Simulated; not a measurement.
Pm, configuration [Xe] 4f5 6s2.

All-electron calculation, scalar-relativistic Kohn-Sham, PBE, spin-polarised, spherical densities, finite nucleus; open shells are filled with parallel spins first (spin-orbit coupling, left out, can overturn this in heavy ions); Fermi nuclear charge, rms radius 4.962 fm. Program: a radial shooting solver on a logarithmic mesh with Libxc functionals.

Energy parts (eV):
total: -272661.45
kinetic: 290787.10
electron-nucleus: -662984.61
Hartree: 105762.26
exchange-correlation: -6226.21

Orbitals (lengths in bohr, moments of r in powers of bohr):
| orbital | occ. | eigenvalue (eV) | <r^4> |
|---|---|---|---|
| 1s up | 1 | -45017.04 | 1.417e-06 |
| 1s down | 1 | -45017.04 | 1.417e-06 |
| 2s up | 1 | -7318.713 | 0.0002296 |
| 2s down | 1 | -7318.697 | 0.0002295 |
| 2p up | 3 | -6536.156 | 0.0001696 |
| 2p down | 3 | -6536.146 | 0.0001696 |
| 3s up | 1 | -1595.943 | 0.009094 |
| 3s down | 1 | -1594.518 | 0.009070 |
| 3p up | 3 | -1350.165 | 0.009509 |
| 3p down | 3 | -1348.748 | 0.009479 |
| 3d up | 5 | -1013.057 | 0.007729 |
| 3d down | 5 | -1011.965 | 0.007692 |
| 4s up | 1 | -318.3545 | 0.2292 |
| 4s down | 1 | -314.6190 | 0.2289 |
| 4p up | 3 | -237.7301 | 0.3012 |
| 4p down | 3 | -233.9783 | 0.3011 |
| 4d up | 5 | -123.8347 | 0.4945 |
| 4d down | 5 | -120.0676 | 0.4976 |
| 5s up | 1 | -42.6537 | 7.966 |
| 5s down | 1 | -40.3584 | 8.462 |
| 5p up | 3 | -23.2733 | 16.30 |
| 5p down | 3 | -21.5431 | 17.89 |
| 6s up | 1 | -3.6229 | 719.6 |
| 6s down | 1 | -3.4077 | 811.3 |
| 4f up | 5 | -3.1584 | 8.715 |
| 5d up | 0 | -2.0001 | 376.7 |
| 5d down | 0 | -1.4815 | 609.3 |
| 6p up | 0 | -1.2531 | 2916 |
| 6p down | 0 | -1.1771 | 3334 |

The highest occupied level is 4f up at -3.158 eV. Spin moment in Bohr magnetons: 5.

Run time: the calculation behind this took 0.4 s (wall time) on one thread (processor not recorded).
